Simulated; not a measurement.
P III, 13 electrons, occupied as [Ne] 3s2 3p1 (the NIST ground configuration). Method: scalar-relativistic Kohn-Sham, MS2 meta-GGA, spin-polarised, spherical densities, finite nucleus; open shells are filled with parallel spins first; meta-GGA in the generalised Kohn-Sham scheme; Fermi nuclear charge, rms radius 3.1889 fm; computed with a radial shooting solver on a logarithmic mesh with Libxc functionals.

Normalised radial functions P(r) = r R(r), r in bohr:

r,2s up,2p up,3s up
0.009901,0.2649,0.0100,0.0829
0.01259,0.3225,0.0158,0.1008
0.016,0.3879,0.0248,0.1213
0.02034,0.4594,0.0387,0.1436
0.02586,0.5331,0.0599,0.1665
0.03314,0.6040,0.0931,0.1884
0.04212,0.6559,0.1406,0.2042
0.05355,0.6752,0.2090,0.2094
0.06808,0.6411,0.3043,0.1974
0.08654,0.5310,0.4317,0.1609
0.11,0.3258,0.5932,0.0938
0.1399,0.0167,0.7867,-0.0063
0.1792,-0.3919,1.0032,-0.1361
0.2278,-0.8204,1.1994,-0.2664
0.2896,-1.1969,1.3410,-0.3663
0.3682,-1.4213,1.3838,-0.3921
0.4681,-1.4261,1.2969,-0.3077
0.595,-1.2118,1.0836,-0.1030
0.7625,-0.8461,0.7786,0.2065
0.9694,-0.4845,0.4781,0.5247
1.232,-0.2178,0.2406,0.7628
1.567,-0.0738,0.0956,0.8399
1.991,-0.0189,0.0301,0.7271
2.532,-0.0031,0.0065,0.4854
3.244,-0.0002,0.0007,0.2335
4.124,0.0000,0.0000,0.0819
5.243,0.0000,0.0000,0.0190
6.665,0.0000,0.0000,0.0027

2s up: eigenvalue -201.74 eV, 1 radial node at r = 0.141 bohr, <r> = 0.515 bohr, 90 % of the charge inside 0.808 bohr. 2p up: eigenvalue -149.44 eV, 0 radial nodes, <r> = 0.484 bohr, 90 % of the charge inside 0.807 bohr. 3s up: eigenvalue -35.243 eV, 2 radial nodes at r = 0.138, 0.651 bohr, <r> = 1.75 bohr, 90 % of the charge inside 2.59 bohr.

The calculation behind this needed 0.11 s on one thread of Intel Xeon Platinum 8375C. The host was shared with other jobs, which can slow a run.
